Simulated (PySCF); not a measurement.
Compound: ZnMe2(THF)2, C₁₀H₂₂O₂Zn (singlet state).
Structure used (PBE0-D3(BJ)/def2-SVP), in Å, numbered top down from 1:
```xyz
35
C10H22O2Zn angstrom
Zn     0.9562    0.0011    0.6667
C      0.2329   -0.0874    2.5158
H      0.4618   -1.0469    3.0132
H     -0.8631    0.0414    2.5551
H      0.6638    0.6948    3.1659
C      2.4563    0.0858   -0.6344
H      3.1971   -0.7145   -0.4586
H      3.0207    1.0332   -0.5708
H      2.1216   -0.0214   -1.6813
O     -0.6045    1.4403   -0.2061
C     -0.5472    1.6239   -1.6124
C      0.4351    2.7806   -1.8426
C      0.5533    3.4436   -0.4554
C     -0.5191    2.7330    0.3654
H     -1.5585    1.8785   -1.9802
H     -0.2404    0.6671   -2.0538
H      1.4106    2.4053   -2.1793
H      0.0600    3.4743   -2.6088
H      1.5453    3.2476   -0.0231
H      0.4060    4.5326   -0.4785
H     -0.2836    2.6163    1.4321
H     -1.4984    3.2402    0.2739
O     -0.3790   -1.4572   -0.4984
C     -1.6950   -1.6248    0.0050
C     -1.6070   -2.7637    1.0285
C     -0.2751   -3.4631    0.6865
C      0.1796   -2.7551   -0.5885
H     -2.3667   -1.8899   -0.8326
H     -2.0108   -0.6588    0.4194
H     -1.5855   -2.3671    2.0521
H     -2.4702   -3.4399    0.9473
H      0.4586   -3.3016    1.4894
H     -0.3809   -4.5474    0.5405
H      1.2681   -2.6473   -0.6928
H     -0.2117   -3.2609   -1.4916
```

NICS = −σ at a ghost point: NICS(0) at the centroid of the ring atoms, NICS(1) 1 Å to either side along the normal of their mean plane, zz for the tensor component along that normal. Level: GIAO B3LYP/pcSseg-1 (pcSseg-2 on Zn) (PySCF, non-relativistic, gas phase) on the PBE0-D3(BJ)/def2-SVP geometry, one conformer.

Ring bond lengths (Å): O10–C11 1.419, C11–C12 1.535, C12–C13 1.542, C13–C14 1.526, C14–O10 1.416; O23–C24 1.419, C24–C25 1.534, C25–C26 1.543, C26–C27 1.528, C27–O23 1.416.

Question: Give the NICS values of each ring in ppm.

Answer: 
| ring | type | NICS(0) | NICS(1), two faces | NICS(1)zz, two faces | rms pucker (Å) | centre to ring atoms, mean (Å) |
| --- | --- | --- | --- | --- | --- | --- |
| O10–C11–C12–C13–C14 | 5-membered ring with O | -7.9 | -4.5 / -3.3 | -10.1 / -7.7 | 0.17 | 1.25 |
| O23–C24–C25–C26–C27 | 5-membered ring with O | -7.9 | -3.3 / -4.5 | -7.7 / -10.1 | 0.16 | 1.25 |

Question: What do they say, and how far can they be read as aromaticity?

Answer: 
- O10–C11–C12–C13–C14: mean NICS(1)zz -8.9 ppm, shielded. C11, C12, C13, C14 have four or more neighbours; no verdict on aromaticity is drawn.
- O23–C24–C25–C26–C27: mean NICS(1)zz -8.9 ppm, shielded. C24, C25, C26, C27 have four or more neighbours, and the NICS criterion for π rings isn't applied.

Question: At the second NICS(1) probe listed for ring O10–C11–C12–C13–C14, 1 Å off the ring, how large is the induced field along the normal in 11.7 T applied along it?

Answer: NICSzz × B0 = -7.7 ppm × 11.7 T = -90 μT, against the applied field.

Question: List the ring angles.

Answer: 
- O10–C11–C12–C13–C14: O10 106.2°, C11 105.8°, C12 103.8°, C13 103.3°, C14 104.5°; sum 523.6° against 540° for a flat convex ring.
- O23–C24–C25–C26–C27: O23 106.3°, C24 105.7°, C25 103.8°, C26 103.4°, C27 104.7°; sum 523.9° against 540° for a flat convex ring.

Question: What are the shieldings of the ring atoms and their hydrogens in the same run (means over atoms taken as equivalent)?

Answer: 
```tsv
atoms	environment	σ isotropic (ppm)	principal values of the symmetric part, first atom (ppm)
O10 (×2)	oxygen bonded to 2 C and Zn	247.2	187.5, 235.9, 317.9
C11 (×4)	carbon bonded to C, O and 2 H	109.0	67.4, 97.4, 162.1
C12 (×4)	carbon bonded to 2 C and 2 H	152.5	125.5, 165.6, 168.9
H15 (×8)	hydrogen on carbon	27.64	22.2, 27.3, 34.9
H17 (×8)	hydrogen on carbon	29.68	25.1, 28.8, 34.6
```

Question: How do the values depend on the level or the medium?

Answer: 
| level | NICS(0), O10–C11–C12–C13–C14 | mean NICS(1)zz, O10–C11–C12–C13–C14 | NICS(0), O23–C24–C25–C26–C27 | mean NICS(1)zz, O23–C24–C25–C26–C27 |
| --- | --- | --- | --- | --- |
| B3LYP/pcSseg-1 (pcSseg-2 on Zn), gas | -7.9 | -8.9 | -7.9 | -8.9 |
| PBE/pcSseg-1 (pcSseg-2 on Zn), gas | -8.0 | -9.2 | -8.0 | -9.2 |
| PBE0/pcSseg-1 (pcSseg-2 on Zn), gas | -8.2 | -9.2 | -8.2 | -9.2 |

The geometry is the same throughout.

Wall time of the runs with 35 atoms in the input: B3LYP/pcSseg-1 Zn:pcSseg-2 NMR shielding, 59 s; PBE/pcSseg-1 Zn:pcSseg-2 NMR shielding, 71 s; PBE0/pcSseg-1 Zn:pcSseg-2 NMR shielding, 79 s. They ran on 2 threads of AMD EPYC 9R45. Each time covers all that its run computed. The machines were shared with other jobs, which can slow a run.
